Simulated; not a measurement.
`FCBCl` + H₂S → `SCBCl` + H–F at 400 K and 1 bar (substitution at a C–F bond).

Calculated with an electronic-structure code (gas phase, PBE0-D4/def2-TZVP geometries, no zero-point term in ΔE). CCSD(T)/CBS is the MP2 limit (def2-TZVPP, def2-QZVPP) plus CCSD(T) − MP2 in def2-TZVPP, frozen cores. This one scheme is used for every species. One conformer a species, not always the lowest.

```
species  CCSD(T)/CBS energy (Eh)  H − E (kJ/mol)  S (J/(mol·K))
`FCBCl`               -624.24106           136.5          320.2
    H₂S               -398.97279            53.4          215.9
`SCBCl`               -922.83743           158.6          361.8
    H–F               -100.39570            36.5          182.2
```

H − E and S are ideal-gas, rigid-rotor, harmonic terms from PBE0-D4/def2-TZVP, for one conformer and one mirror image of each species. 1 Eh = 2625.50 kJ/mol, R = 8.31446 J/(mol·K).

Question: By hand: ΔE, ΔH, ΔS and ΔG.

Answer: ΔE = (-922.83743) + (-100.39570) − (-624.24106) − (-398.97279) = -0.01928 Eh = -50.6 kJ/mol. Δ(H − E) = 158.6 + 36.5 − 136.5 − 53.4 = 5.2, so ΔH = -45.4 kJ/mol. ΔS = 361.8 + 182.2 − 320.2 − 215.9 = 7.9 J/(mol·K). ΔG = -45.4 − 400 × (7.9)/1000 = -48.6 kJ/mol.

Question: By hand: the equilibrium constant, and the temperature at which ΔG would vanish if ΔH and ΔS stayed fixed.

Answer: log₁₀ K = −ΔG/(RT ln 10) = 6.3. ΔH and −TΔS have one sign here, so there is no such temperature.

The number of gas molecules stays the same, so ΔS is small and ΔH decides. A doubt of 5 kJ/mol in ΔE shifts log₁₀ K by 0.7 here. Other conformers and mirror images would add mixing entropy, several J/(mol·K) or more a flexible species. Modes under 60 cm⁻¹, often nearly free rotors, make the harmonic entropy too high. These are equilibria of isolated gas molecules and say nothing of rates. Largest T1 diagnostic: 0.012 (customary marks: 0.02 for closed shells, 0.045 for open ones).

ΔS is within the doubt of such terms, so its sign, and with it that verdict, could turn.

Wall times of runs on species here (2 to 8 atoms): PBE0-D4/def2-TZVPP single point (4 runs), 0.15 to 5 s each; CCSD(T)/def2-QZVPP single point (2 runs), 0.75 to 8 s each; PBE0-D4/def2-TZVP relaxation (4 runs), 0.6 s to 2 min each; CCSD(T)/def2-TZVPP single point (4 runs), 0.25 to 73 s each; MP2/def2-QZVPP single point (2 runs), 12 to 30 s each; PBE0-D4/def2-TZVP vibrational analysis (4 runs), 1.2 s to 2.8 min each. They ran on 2 threads of Arm Neoverse V1 or Intel Xeon Platinum 8259CL (where recorded). Some hosts were shared with other jobs. The program was a development build.
